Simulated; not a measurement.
Computed with an electronic-structure code on PBE0-D4/def2-TZVP structures; ΔE is electronic, products minus reactants. CCSD(T)/CBS is the MP2 limit (def2-TZVPP, def2-QZVPP) plus CCSD(T) − MP2 in def2-TZVPP, frozen cores. Functionals use def2-TZVPP. One conformer a species, not always the lowest.

Consider the redistribution: `B[SiH2][SiH2]O` + `O=COC[SiH2]S` → `O=CO[SiH2][SiH2]O` + `BC[SiH2]S`.

```tsv
level	ΔE (kJ/mol)
PBE-D4	-208.7
B2PLYP	-228.0
HF/def2-QZVPP	-235.0
SCS-MP2/def2-QZVPP	-236.5
```

Problem. What does CCSD(T)/CBS give? (Estimate.)

Solution. Computed: -229.2 kJ/mol. The listed levels differ from it by 20.5, 1.2, -5.8, -7.3 kJ/mol.

Largest T1 diagnostic among the species: 0.015.

The D4 term adds −4.6 kJ/mol with B3LYP and −2.4 kJ/mol with PBE0; it sums over pairs of atoms, weighted by their polarisabilities, and B3LYP, whose exchange is more repulsive, gets the larger term. From PBE to PBE0 (25 % exact exchange), in def2-TZVPP and without D4, ΔE moves by −10.3 kJ/mol.

B3LYP here is the variant with VWN-RPA as its local correlation; programs differ in this.

CCSD(T)/CBS has its own doubt, a few kJ/mol and more with outer-core shells, so smaller differences from it don't rank the levels.

Wall-clock times of runs on species here: CCSD(T)/def2-TZVPP single point (4 runs), 4.2 s to 10 min each. They ran on 2 threads of AMD EPYC 7R13 or Arm Neoverse V1, plus one NVIDIA H100 GPU for 2 of the runs. Shared hosts and GPUs; development build.
